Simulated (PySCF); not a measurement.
An equivalent PySCF input for Rn⁺ (radon, charge +1), [Xe] 4f14 5d10 6s2 6p5, 2P determinant, with a scalar-relativistic core potential:

```python
from pyscf import gto, scf, dft, mp, cc
import basis_set_exchange as bse
txt = bse.get_basis("def2-TZVP", elements=["Rn"], fmt="nwchem", header=False)
cut = txt.index("\nECP")
mol = gto.M(atom="Rn 0 0 0", charge=1, spin=1, symmetry="D2h",
            basis=gto.basis.parse(txt[:cut]),
            ecp={"Rn": gto.basis.parse_ecp(txt[cut:])})
mf = scf.UHF(mol)
mf.irrep_nelec = {'Ag': (4, 4), 'B1g': (1, 1), 'B2g': (1, 1), 'B3g': (1, 1), 'B1u': (2, 2), 'B2u': (2, 2), 'B3u': (2, 1)}
mf.kernel()
```

It reaches the same state as the run whose output follows, and the same energy. The run itself started from symmetry-adapted Hartree-Fock orbitals and held the occupation by maximum overlap, so the iterations belong to that start.

```
SCF conv_tol = 1e-09
number electrons alpha = 13  beta = 12
cycle= 1 E= -287.146840234679  delta_E= -0.00499  |g|= 0.0252  |ddm|= 0.0957
cycle= 2 E= -287.147371277438  delta_E= -0.000531  |g|= 0.00938  |ddm|= 0.0304
cycle= 3 E= -287.147462967981  delta_E= -9.17e-05  |g|= 0.000904  |ddm|= 0.0179
cycle= 4 E= -287.147463860353  delta_E= -8.92e-07  |g|= 0.000178  |ddm|= 0.00202
cycle= 5 E= -287.147463877958  delta_E= -1.76e-08  |g|= 4.1e-05  |ddm|= 0.000362
cycle= 6 E= -287.147463879454  delta_E= -1.5e-09  |g|= 8.8e-06  |ddm|= 0.000134
cycle= 7 E= -287.147463879551  delta_E= -9.7e-11  |g|= 1.01e-06  |ddm|= 4.28e-05
converged SCF energy = -287.147463879551  <S^2> = 0.7577939  2S+1 = 2.0077788
```

Energies and moments cover only the electrons outside the core potential. Spin-orbit coupling, absent here, splits the open shell strongly.

Time and hardware: the PySCF run behind this took 0.2 s on one thread of Arm Neoverse V2. The host was shared with other jobs, which can slow a run. Work shared with other runs, such as the integrals, isn't counted.
